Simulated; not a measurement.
Mn I, configuration [Ar] 3d5 4s2.

Calculated with a radial shooting solver on a logarithmic mesh with Libxc functionals: non-relativistic Kohn-Sham, PBEsol, spin-polarised, spherical densities, point nucleus; open shells are filled with parallel spins first.

Energy parts (hartree):
total: -1149.64430
kinetic: 1148.60662
electron-nucleus: -2733.45336
Hartree: 485.85718
exchange-correlation: -50.65474

Orbitals (lengths in bohr, moments of r in powers of bohr; r(90%) holds 90 % of the orbital's charge):
orbital  occ.  eigenvalue (hartree)   <1/r>  r(90%)      <r>
1s down     1             -233.9463   24.50   0.110  0.06161
1s up       1             -233.9463   24.50   0.110  0.06161
2s up       1             -26.89405   5.211   0.438   0.2830
2s down     1             -26.81285   5.222   0.437   0.2824
2p up       3             -23.05211   5.163   0.408   0.2487
2p down     3             -22.99109   5.173   0.406   0.2481
3s up       1              -3.14041   1.640    1.29   0.8604
3s down     1              -2.95336   1.632    1.30   0.8637
3p up       3              -2.04611   1.516    1.40   0.9072
3p down     3              -1.86175   1.505    1.41   0.9137
3d up       5              -0.31026   1.148    2.07    1.183
4s up       1              -0.20026  0.4312    4.60    3.027
4s down     1              -0.16239  0.3881    5.06    3.317
3d down     0              -0.14712   1.068    2.49    1.351

The highest occupied level is 4s down at -4.419 eV. The spin density at the nucleus is 0.118 e/bohr^3 (1s -0.022, 2s -1.826, 3s 0.799, 4s 1.167), a Fermi contact field of 6.19 T. Summed over all electrons, <r^2> = 40.98 bohr^2, which gives a Langevin (diamagnetic) susceptibility term of -32.5 x 10^-6 cm^3/mol. Spin moment in Bohr magnetons: 5. Virial ratio -V/T = 2.00090. The electron density at the nucleus is 1.055e+04 e/bohr^3. The density falls to 0.001 e/bohr^3 at r = 4.57 bohr.

The calculation behind this took 0.18 s of wall time on one thread (processor not recorded).
